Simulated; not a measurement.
Someone proposes this structure and relaxes it. CH8OSi2, drawn as C[Si@@H](O)[SiH3].

```xyz
12

Si     1.8744    -0.1193    -0.1689
C     -1.2686    -0.5189     0.9174
O     -0.6653     1.7909    -0.7797
Si    -0.3115     0.1275    -0.5491
H      2.2462     0.6355     1.0369
H      2.1756    -1.5445     0.0312
H      2.6319     0.3886    -1.3222
H     -1.0345    -1.5929     1.0668
H     -0.9839     0.0517     1.8251
H     -2.3555    -0.3995     0.7308
H     -1.6218     1.8099    -1.0354
H     -0.6868    -0.6290    -1.7529
```
Charge 0, spin multiplicity 1.

Question: Does this structure survive relaxation with PBE0/def2-TZVP, restricted as run, and what comes out?

Answer: After 9 energy evaluations the energy has fallen by 22.15 kJ/mol and the intended bonds are there. The end point (C1): minimum.

Final geometry:
```xyz
12

Si     1.9407    -0.0836    -0.1883
C     -1.3440    -0.5474     0.9345
O     -0.6550     1.7199    -0.7850
Si    -0.3717     0.1083    -0.5221
H      2.3735     0.6818     1.0135
H      2.2942    -1.5157     0.0259
H      2.7003     0.4130    -1.3671
H     -1.1298    -1.6089     1.0880
H     -1.0921    -0.0120     1.8528
H     -2.4198    -0.4470     0.7646
H     -1.5279     1.9736    -1.0884
H     -0.7682    -0.6821    -1.7284
```

Another start of this set ends 99.1 kJ/mol lower at this level (C[SiH2]O[SiH3]; Cs). Bonds are judged by distance (1.2 times the sum of covalent radii, 1.32 for bridging hydrogen, 1.5 where pieces are held stiffly; atoms across a flat four-ring of two O, N, S or halogen bridges, and doubly bridged s-block atoms, are not joined).
